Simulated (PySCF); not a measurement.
NMR data sheet: C₆H₆ClOP

- Formula: C6H6ClOP
- SMILES: Clc1pcoc1C1CC1
- Point group of the computed structure: Cs
- Carbon signals: 5
- Proton signals: 4

Bonds (- single, = double, # triple, : aromatic): Cl1-C2 1.717 Å, C2:P3 1.776 Å, P3:C4 1.707 Å, C4:O5 1.338 Å, O5:C6 1.338 Å, C6-C7 1.467 Å, C7-C8 1.508 Å, C8-C9 1.491 Å, C6:C2 1.369 Å, C9-C7 1.508 Å. C4 carries H10; C7 carries H11; C8 carries H12, H13; C9 carries H14, H15. H13, H15 are cis to C6 on the ring; H12, H14 are trans to C6 on the ring.

- shielding tensors at PBE0/pcSseg-1 (GIAO)
- coordinates at the GFN2-xTB level
- program: PySCF 2.14.0 with density-fitted response routines
- fast rotation and ring inversion assumed for equivalent nuclei, relativity neglected, single conformer, no solvent

δ = σ(ref) − σ, references computed at the same level: 1H, 13C vs TMS; 31P against H3PO4; H2O for 17O.

| carbon | δC, type | δH (multiplicity) | HMBC from (2–3 bonds) | span of the C tensor (ppm) |
| --- | --- | --- | --- | --- |
| C2 | 142.6, C | – | H10, H11 | 153 |
| C4 | 183.8, CH | 8.51 (m) | – | 242 |
| C6 | 167.6, C | – | H10, H11, H12/H14, H13/H15 | 168 |
| C7 | 12.1, CH | 2.51 (m) | H12/H14, H13/H15 | 79 |
| C8/C9 | 10.9, CH2 | H12 1.03 (m); H13 0.99 (m) | H11, H12/H14, H13/H15 | 59 |

Other nuclei:
```
atoms  nucleus                                     environment  δ (ppm)  σ (ppm)
   P3      31P  phosphorus bonded to 2 C, in a 5-membered ring    138.8    179.5
   O5      17O                            aromatic ring oxygen    335.1      1.0
```

- δC 183.8: aromatic CH next to the ring oxygen.
- δC 167.6: substituted aromatic carbon next to the ring oxygen.
- δC 142.6: aromatic carbon bearing chlorine.
- δC 12.1, 10.9: three-membered-ring carbon; carbons of three-membered rings are unusually shielded.
- δH 8.51: hydrogen on an aromatic CH next to the ring oxygen; aromatic region.

Carbons that carry Cl, above all several Cl atoms, come out too deshielded, partly because spin–orbit coupling is missing. Splittings by 31P in the carbon and heteronuclear signals aren't shown, as no couplings were computed. Shifts are as computed. Against solution values, carbons near 30 ppm lie about +3 ppm off and those near 130 ppm about +5 ppm; carbons on Cl a further +6 ppm. Of 1211 compounds with measured shifts, 218 miss one by over three times the rms of a fit or turn the order of signals round; such compounds aren't used in these exercises. Unscaled 17O shifts of doubly bonded oxygen tend to come out too high, by tens of ppm or more. Experimental scales use liquid or dissolved standards, which lie at an offset from isolated H2O (liquid H2O: subtract about 36 ppm) and H3PO4. Multiplicities follow the n + 1 count of equivalent neighbours, as no J values were calculated; m marks all less simple cases, F and P coupling included.

The PBE0/pcSseg-1 NMR shielding run behind this (15 atoms in its input) took 39 s (wall time) on one thread (processor not recorded).
